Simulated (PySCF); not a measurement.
Gas-phase reaction: 4 CH3Si(OH)3 + C3H6 (propylene) ⇌ 3 Si(OH)3OCH3 + Si(CH3)4

Computed with PySCF (xtb for GFN2) and rigid-rotor harmonic-oscillator thermochemistry at 1 bar. † marks an energy on the PBE0/def2-TZVP geometry and frequencies; other levels use their own. MP2 freezes the core. All species are closed-shell singlets. No R ln 2 is added for the mirror-image form of CH3Si(OH)3, Si(OH)3OCH3. CH3Si(OH)3, Si(OH)3OCH3: computed as isolated molecules; such fragments, hydroxides, amides, oligomers or adducts are transient or little studied in the gas. MP2 isn't extrapolated to the basis-set limit; its ΔH°(298 K) is 48.2 kJ in def2-SVP and 84.7 kJ in def2-TZVPP. The harmonic model lacks anharmonicity and excited electronic states, which grow with temperature; levels with a mode under 35 cm⁻¹ are left out. Internal rotation in CH3Si(OH)3, C3H6 (propylene), Si(OH)3OCH3, Si(CH3)4 is treated as a harmonic vibration of one conformer, which makes the entropy rough. Warning, point group unlike the PBE0 one: CH3Si(OH)3 (GFN2-xTB).

```
level               ΔE electronic, kJ  ΔH°(298 K), kJ  ΔS°(298 K), J/K  ΔG°(1800 K), kJ
------------------  -----------------  --------------  ---------------  ---------------
BLYP/def2-TZVP†                    80              97             -183              433
GFN2-xTB                          -54             -40             -152              238
HF/def2-TZVP†                      45              61             -183              398
MP2/def2-SVP†                      32              48             -183              385
PBE/def2-SVP                       28              43             -206              420
PBE0/def2-SVP†                     20              37             -183              373
r2SCAN/def2-TZVP†                  51              67             -183              404
LDA/def2-TZVP†                     28              45             -183              381
ωB97X-V/def2-TZVP†                 32              49             -183              385
```
ΔH° is lowest at GFN2-xTB and highest at BLYP/def2-TZVP†. No reference value is set beside these.
